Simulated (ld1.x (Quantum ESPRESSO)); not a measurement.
# How hard is this europium TM potential?

| Property | Result |
| --- | --- |
| Element | Eu (Z = 63) |
| Generator | ld1.x (Quantum ESPRESSO) 7.5 |
| Type | norm-conserving Troullier–Martins (Kleinman–Bylander form) |
| Functional | PBE |
| Relativity | scalar-relativistic |
| Frozen core | [Kr] 4d10 |
| Valence charge | 17 |
| Reference configuration | 4f7 5s2 5p6 5d0 6s2 6p0 |
| Partial waves | 5s (bound): rc 2.10 bohr; 5p (bound): rc 2.00 bohr; 5d (bound, empty): rc 2.25 bohr; 4f (bound): rc 1.05 bohr |
| Local potential | all-electron potential smoothed inside 2.20 bohr (lloc = -1) |
| Core correction | a·sin(br)/r model core, default radius (core density twice the valence density) |

Occupied shells without a wave of their own: 6s. They enter only through the test configuration that unscreens the potential, and ld1.x also counts them in the model core charge.

The pseudo-atom Hamiltonian at the reference potential is diagonalised in spherical Bessel functions j_l(qr) that vanish at 20 bohr, with q² up to the cutoff. All-electron valence levels (Ry): 5s -3.2828, 6s -0.2663, 5p -1.7473, 6p -0.0879, 5d -0.1144, 4f -0.1996.

How do the lowest levels (Ry) of each channel move with the cutoff, and are there ghosts?

```json
{"cutoff (Ry)": "8", "s #1": "-3.1896", "s #2": "-0.2553", "p #1": "-1.6873", "p #2": "-0.0828", "p #3": "0.0489", "d #1": "-0.0867", "d #2": "0.0518", "f #1": "0.0921", "f #2": "0.2016", "Σ f·Δε (mRy)": "2607.0"}
{"cutoff (Ry)": "25", "s #1": "-3.2788", "s #2": "-0.2634", "p #1": "-1.7445", "p #2": "-0.0871", "p #3": "0.0473", "d #1": "-0.1148", "d #2": "0.0480", "f #1": "0.0921", "f #2": "0.2016", "Σ f·Δε (mRy)": "2069.0"}
{"cutoff (Ry)": "50", "s #1": "-3.2828", "s #2": "-0.2641", "p #1": "-1.7475", "p #2": "-0.0873", "p #3": "0.0472", "d #1": "-0.1149", "d #2": "0.0480", "f #1": "0.0921", "f #2": "0.2015", "Σ f·Δε (mRy)": "2042.0"}
{"cutoff (Ry)": "100", "s #1": "-3.2829", "s #2": "-0.2641", "p #1": "-1.7477", "p #2": "-0.0873", "p #3": "0.0472", "d #1": "-0.1149", "d #2": "0.0480", "f #1": "0.0921", "f #2": "0.2014", "Σ f·Δε (mRy)": "2040.4"}
{"cutoff (Ry)": "180", "s #1": "-3.2829", "s #2": "-0.2641", "p #1": "-1.7477", "p #2": "-0.0873", "p #3": "0.0472", "d #1": "-0.1149", "d #2": "0.0480", "f #1": "0.0479", "f #2": "0.0931", "Σ f·Δε (mRy)": "1731.5"}
{"cutoff (Ry)": "400", "s #1": "-3.2829", "s #2": "-0.2641", "p #1": "-1.7477", "p #2": "-0.0873", "p #3": "0.0472", "d #1": "-0.1149", "d #2": "0.0480", "f #1": "-0.1994", "f #2": "0.0922", "Σ f·Δε (mRy)": "0.0"}
```

Result: no extra level below or beside the all-electron valence levels (s, p, d, f tested); 10 mRy is reached at 300 Ry and 1 mRy at over 300 Ry.

ld1.x takes every shell without a wave as core, so the model core holds the 6s electrons as well and exchange and correlation see them twice. This cancels in the reference configuration, but the file is broken for other ones, and its errors say nothing about a proper core correction. 2 of 7 tests not solved or not reliable.

The run behind this took 1.9 s of wall time on one thread (processor not recorded).
